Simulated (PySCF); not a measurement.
**How the electrostatic solvation energy scales with the dielectric constant**

System: C$_{2}$H$_{5}$AlFN, the adduct of AlH$_{2}$F with acetonitrile (bound to Al through N), singlet, at a GFN2-xTB geometry (such geometries of metal compounds can be far from the true shape). Level: HF/6-31G run with PySCF. Sums are taken with unrounded values, so a last digit can differ.

IEF-PCM at a fixed geometry gives E(solvent) - E(gas) = -17.27 kcal/mol in acetonitrile (ε = 35.688). Other solvents: methanol (ε = 32.613), 2-propanol (ε = 19.264), chloroform (ε = 4.7113), toluene (ε = 2.3741).

### Question
Estimate the other solvents by scaling with f(ε) = (ε - 1)/(2ε + 1) (Onsager, for a dipole).

### Answer
f = 0.4793 for acetonitrile; each estimate is -17.27 × f(ε)/0.4793.
| solvent | f(ε) | estimate (kcal/mol) | IEF-PCM run (kcal/mol) |
|---|---|---|---|
| methanol | 0.4774 | -17.20 | -17.21 |
| 2-propanol | 0.4621 | -16.65 | -16.71 |
| chloroform | 0.3561 | -12.83 | -13.18 |
| toluene | 0.2390 | -8.61 | -9.09 |
The scaling leaves out higher multipoles, the cavity's shape and the solute's polarisation. Cavity and dispersion terms are in neither column.
